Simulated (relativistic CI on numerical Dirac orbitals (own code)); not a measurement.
# Slater and spin-orbit integrals, Bk II

Calculated at this level of theory: Dirac-Coulomb-Breit CI, KLI orbitals optimised for each configuration, QED by a radiative potential, valence Slater integrals scaled by 0.85, P86 correlation energy added to each configuration (own radial code, finite nucleus).

Slater integrals F^k, G^k are unscaled and averaged over j, outside the closed core [Rn]; ζ comes from projecting the Hamiltonian with its Breit term on Σ l·s of the shell.

- 5f9 7s: F^2(5f,5f) = 78977, F^4(5f,5f) = 51054, F^6(5f,5f) = 37307, ζ(5f) = 3045.6, G^3(5f,7s) = 4041 cm⁻¹; <r>(5f) = 1.246, <r^2>(5f) = 1.955, <r>(7s) = 3.725, <r^2>(7s) = 15.62 (bohr units).
- 5f8 7s2: F^2(5f,5f) = 83586, F^4(5f,5f) = 54363, F^6(5f,5f) = 39834, ζ(5f) = 3236.6 cm⁻¹; <r>(5f) = 1.185, <r^2>(5f) = 1.721 (bohr units).
- 5f9 7p: F^2(5f,5f) = 79553, F^4(5f,5f) = 51459, F^6(5f,5f) = 37611, ζ(5f) = 3031.6, F^2(5f,7p) = 7376.7, G^2(5f,7p) = 1888.5, G^4(5f,7p) = 1657.1, ζ(7p) = 3949.8 cm⁻¹; <r>(5f) = 1.237, <r^2>(5f) = 1.91, <r>(7p) = 5.124, <r^2>(7p) = 29.5 (bohr units).

For a near-neutral ion this model can misplace configurations by up to about 10,000 cm⁻¹ (more where the count of f electrons changes) and terms by 10 to 25 % of their spread. Rates follow the energies as ν³ (E1, M1) or ν⁵ (E2), so they and the lifetimes can be off by large factors. The fine structure of a lone outer electron comes out too small, for d and f at times inverted, and misplaced configurations move strength between like terms. 5 of the 21 excited levels that our extract of the measured tables holds in this range could be paired (the sources list more); they are missed by 3436 cm⁻¹ on average and 6157 at most, and levels without a partner can miss by more. Some levels of the ground configuration have no partner and can miss by 10 % or more.

Averages of the first 5 configurations, taken without configuration mixing, which lowers the lowest level and can move excited configurations by several eV; other configurations of the list can lie among them:

```json
{"Configuration": "5f9 7s", "Parity": "odd", "States": "4004", "Average energy above the lowest level (eV)": "5.9"}
{"Configuration": "5f8 7s2", "Parity": "even", "States": "3003", "Average energy above the lowest level (eV)": "7.3"}
{"Configuration": "5f9 7p", "Parity": "even", "States": "12012", "Average energy above the lowest level (eV)": "9.5"}
{"Configuration": "5f9 8s", "Parity": "odd", "States": "4004", "Average energy above the lowest level (eV)": "12.1"}
{"Configuration": "5f9 9s", "Parity": "odd", "States": "4004", "Average energy above the lowest level (eV)": "14.3"}
```

Time and hardware: a run of the calculation behind this took 3.2 s on one thread (processor not recorded).
